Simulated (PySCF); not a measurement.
Several molecules and their computed UV-vis stick spectra, shuffled. Level of theory: TDDFT CAM-B3LYP/def2-SVPD, vertical, gas phase, core orbitals frozen in the response (PySCF 2.14.0, density-fitted response routines). Geometries: GFN2-xTB; one conformer of each isolated species. Triplets are in the Tamm–Dancoff approximation.

A. `C#C[Si@@H]1OCC(=O)O1`
B. `CC(Cl)Cl`
C. `CCS(=O)(=O)OC`

Lowest singlet levels (six at most, fewer where fewer were computed) with oscillator strengths:

1. 7.09 eV (f 0.015); 7.12 eV (f 0.000); 7.41 eV (f 0.001); 7.62 eV (f 0.006); 8.30 eV (f 0.000); 8.34 eV (f 0.002); T1 6.35 eV
2. 8.50 eV (f 0.018); 8.57 eV (f 0.009); 8.74 eV (f 0.018); 8.93 eV (f 0.021); 8.98 eV (f 0.006); 9.05 eV (f 0.013); T1 8.11 eV
3. 5.79 eV (f 0.000); 5.92 eV (f 0.000); 6.22 eV (f 0.003); 6.29 eV (f 0.000); 7.12 eV (f 0.026); 7.17 eV (f 0.012); T1 4.93 eV

Question: Which spectrum belongs to which structure?

Answer: 1 = B, 2 = C, 3 = A.
- A: S1 at 5.79 eV, HOMO→LUMO+2 (88%); Löwdin shares by element: HOMO oxygen 69% or more, carbon 19% or more; LUMO carbon 47% or more, silicon 25%, oxygen 8% or more (atoms not listed hold the other 20%); HOMO -9.66 and LUMO -0.10 eV.
- B: S1 at 7.09 eV, HOMO→LUMO (84%); Löwdin shares by element: HOMO chlorine 95%; LUMO chlorine 67%, carbon 20% or more, hydrogen 6% or more; HOMO -10.07 and LUMO 0.90 eV; point group Cs, 2 of its 6 listed states under f = 0.0005.
- C: S1 at 8.50 eV, HOMO→LUMO (73%); Löwdin shares by element: HOMO oxygen 62% or more, sulfur 10%, carbon 10% or more (atoms not listed hold the other 18%); LUMO carbon 23% or more, sulfur 19%, hydrogen 11% or more (atoms not listed hold the other 48%); HOMO -10.45 and LUMO 0.87 eV.

Run times: 3 timed runs behind this (TDDFT CAM-B3LYP/def2-SVPD; inputs of 8 to 15 atoms) took 8.2 s to 1.8 min of wall time each, on one thread of Intel Xeon at 2.5 GHz (where recorded). Some hosts were shared with other jobs, which can slow a run.
